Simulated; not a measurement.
Program: an electronic-structure code. Geometries: PBE0-D4/def2-TZVP. ΔE: electronic, gas phase. CCSD(T)/CBS is the MP2 limit (def2-TZVPP, def2-QZVPP) plus CCSD(T) − MP2 in def2-TZVPP, frozen cores. DFT in def2-TZVPP. B3LYP here is the variant with VWN-RPA as its local correlation; programs differ in this. For Br, Ga outer-core shells are correlated without core-valence functions, which leaves a few kJ/mol of doubt a bond. Scalar relativity is left out up to krypton. Each species was taken in one conformer, which may not be the lowest.

`N[Si](O)(Cl)Br` + `C=[CH][Ga]([Cl])[Cl]` → `C=C[Si](N)(O)Cl` + `[Cl][Ga]([Cl])[Br]`  (redistribution)

```json
{"level": "r2SCAN-D4", "ΔE (eV)": "-0.23"}
{"level": "r2SCAN", "ΔE (eV)": "-0.22"}
{"level": "B3LYP", "ΔE (eV)": "-0.25"}
{"level": "CCSD/CBS(def2)", "ΔE (eV)": "-0.18"}
```

What does CCSD(T)/CBS give? (An estimate is asked.)

The program gave: -0.17 eV. The listed levels differ from it by -0.06, -0.05, -0.08, -0.01 eV.

Largest T1 diagnostic among the species: 0.012.

In def2-TZVPP, CCSD(T) changes the Hartree–Fock value by +0.11 eV (the triples alone add +0.01 eV) and MP2 changes it by +0.16 eV.

CCSD(T)/CBS has its own doubt, a few kJ/mol and more with outer-core shells, so smaller differences from it don't rank the levels.

Wall-clock times of runs on species here: PBE0-D4/def2-TZVP vibrational analysis (3 runs), 64 s to 3.5 min each. They ran on 2 to 4 threads of AMD EPYC 7R13 or Arm Neoverse V2 (where recorded), plus one NVIDIA H100 GPU for one of the runs. Some shared hosts and GPUs; development build.
